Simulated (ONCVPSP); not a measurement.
## Ru ONCV: all-electron and pseudo phase curves

| Quantity | Value |
| --- | --- |
| Element | Ru (Z = 44) |
| Generator | ONCVPSP 4.0.1 |
| Type | optimised norm-conserving Vanderbilt (ONCV) |
| Functional | PBE |
| Relativity | scalar-relativistic |
| Frozen core | [Ar] 3d10 |
| Valence charge | 16 |
| Reference configuration | 4s2 4p6 4d7 5s1 |
| Partial waves | 4s+5s: rc 2.00 bohr, ncon 4, nbas 8, qcut 7.7 1/bohr, 3 projectors, debl 1.9 Ha; 4p: rc 1.25 bohr, ncon 3, nbas 8, qcut 6.5 1/bohr, 2 projectors, debl 1.5 Ha; 4d: rc 1.35 bohr, ncon 3, nbas 6, qcut 6.4 1/bohr, 1 projector |
| Local potential | polynomial inside 1.15 bohr (lpopt 5, dvloc0 2 Ha) |
| Core correction | Teter function, fcfact 4.25, rcfact 1.05 |

In the p channel the program set the typed energies aside and used -1.706, 0.250 Ha.

The phase is arctan(r·R′/R) of the radial function R(r), unwrapped; energies in Ha, scanned from -4 to 5 Ha. A pole is an energy at which the radial function vanishes at the test radius. The pseudo phase is shifted by a multiple of π to meet the all-electron one at the reference energy, and phase errors are pseudo minus all-electron; the curves can meet again beyond the range given. Levels narrower than the energy grid can be missing from the lists of poles.

```json
{"channel": "s", "radius (bohr)": "2.04", "reference energy (Ha)": "-0.16", "poles, all-electron": "-2.71, 3.21", "poles, pseudo": "-2.71, 3.21", "unbroken range about the reference energy with phases within 0.05 rad": "the whole range", "phase error 1 Ha above the reference energy (rad)": "+0.000"}
{"channel": "p", "radius (bohr)": "1.27", "reference energy (Ha)": "-1.71", "poles, all-electron": "1.13", "poles, pseudo": "1.13", "unbroken range about the reference energy with phases within 0.05 rad": "the whole range", "phase error 1 Ha above the reference energy (rad)": "+0.000"}
{"channel": "d", "radius (bohr)": "1.37", "reference energy (Ha)": "-0.19", "poles, all-electron": "2.62", "poles, pseudo": "2.60", "unbroken range about the reference energy with phases within 0.05 rad": "the whole range", "phase error 1 Ha above the reference energy (rad)": "-0.000"}
```

Phases in the s channel:

```tsv
E (Ha)	all-electron	pseudo
-3.98	1.300	1.300
-3.50	1.231	1.231
-3.02	0.691	0.691
-2.54	-1.699	-1.699
-2.06	-1.828	-1.828
-1.58	-1.920	-1.920
-1.10	-2.045	-2.045
-0.62	-2.281	-2.281
-0.14	-2.843	-2.843
0.34	-3.748	-3.748
0.82	-4.238	-4.238
1.30	-4.445	-4.445
1.78	-4.553	-4.553
2.26	-4.622	-4.622
2.74	-4.672	-4.672
3.22	-4.713	-4.713
3.70	-4.751	-4.751
4.18	-4.789	-4.789
4.66	-4.833	-4.834
```

Timing: the ONCVPSP run behind this took 3.5 s (wall time) on one thread (processor not recorded).
